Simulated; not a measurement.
Results of a calculation; reference values are marked as such.
Neutral radium, 88 electrons, occupied as [Rn] 7s2. Code: a radial shooting solver on a logarithmic mesh with Libxc functionals. Model: Dirac Kohn-Sham, Slater X-alpha with alpha = 0.574, spin-unpolarised, spherical densities, point nucleus.

Normalised radial functions P(r) = r R(r) (large component), r in bohr:

r	6p3/2
0.0007894	0.0006
0.001286	0.0014
0.002095	0.0034
0.003413	0.0081
0.00556	0.0186
0.009057	0.0399
0.01487	0.0774
0.02423	0.1217
0.03947	0.1260
0.0643	0.0094
0.1047	-0.1709
0.1706	-0.0625
0.278	0.2575
0.4565	-0.0662
0.7436	-0.3810
1.211	0.3249
1.973	0.7816
3.215	0.4146
5.237	0.0749
8.532	0.0034
14.01	0.0000

6p3/2: eigenvalue -13.043 eV, 4 radial nodes at r = 0.0659, 0.186, 0.433, 1.01 bohr, <r> = 2.22 bohr, 90 % of the charge inside 3.25 bohr.

The calculation behind this needed 0.14 s of wall time on one thread (processor not recorded).
